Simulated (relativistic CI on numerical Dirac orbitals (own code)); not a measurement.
Radial parameters of Es71+

Method of calculation: Dirac-Coulomb-Breit CI, KLI orbitals optimised for each configuration, a model potential for QED, unscaled Slater integrals (own radial code, finite nucleus).

Slater integrals F^k, G^k are unscaled and averaged over j, outside the closed core [Ne]; ζ comes from projecting the Hamiltonian with its Breit term on Σ l·s of the shell.

- 3s2 3p6 3d9 4s: ζ(3d) = 859240, G^2(3d,4s) = 97358 cm⁻¹; <r>(3d) = 0.1213, <r^2>(3d) = 0.01709, <r>(4s) = 0.2523, <r^2>(4s) = 0.07198 (bohr units).
- 3s2 3p6 3d9 4p: ζ(3d) = 859420, F^2(3d,4p) = 285900, G^1(3d,4p) = 91481, G^3(3d,4p) = 93490, ζ(4p) = 2.6406e+06 cm⁻¹; <r>(3d) = 0.1213, <r^2>(3d) = 0.01708, <r>(4p) = 0.2631, <r^2>(4p) = 0.07892 (bohr units).
- 3s2 3p6 3d9 4d: ζ(3d) = 859210, F^2(3d,4d) = 304540, F^4(3d,4d) = 157320, G^0(3d,4d) = 94007, G^2(3d,4d) = 122920, G^4(3d,4d) = 98012, ζ(4d) = 314740 cm⁻¹; <r>(3d) = 0.1213, <r^2>(3d) = 0.01709, <r>(4d) = 0.2602, <r^2>(4d) = 0.07769 (bohr units).

Averages of the first 10 configurations, taken without configuration mixing, which lowers the lowest level and can move excited configurations by several eV; other configurations of the list can lie among them:

| Configuration | Parity | States | Average energy above the lowest level (eV) |
| --- | --- | --- | --- |
| 3s2 3p6 3d10 | even | 1 | 0.6 |
| 3s2 3p6 3d9 4s | even | 20 | 3259.9 |
| 3s2 3p6 3d9 4p | odd | 60 | 3753.1 |
| 3s2 3p6 3d9 4d | even | 100 | 4207.1 |
| 3s2 3p5 3d10 4s | odd | 12 | 4453.3 |
| 3s2 3p6 3d9 4f | odd | 140 | 4500.9 |
| 3s2 3p6 3d8 4s2 | even | 45 | 6571.5 |
| 3s2 3p5 3d10 4p | even | 36 | 4946.9 |
| 3s2 3p6 3d8 4s 4p | odd | 540 | 7055.5 |
| 3s2 3p5 3d10 4d | odd | 60 | 5399.8 |

The run behind this took 0.67 s of wall time on one thread (processor not recorded).
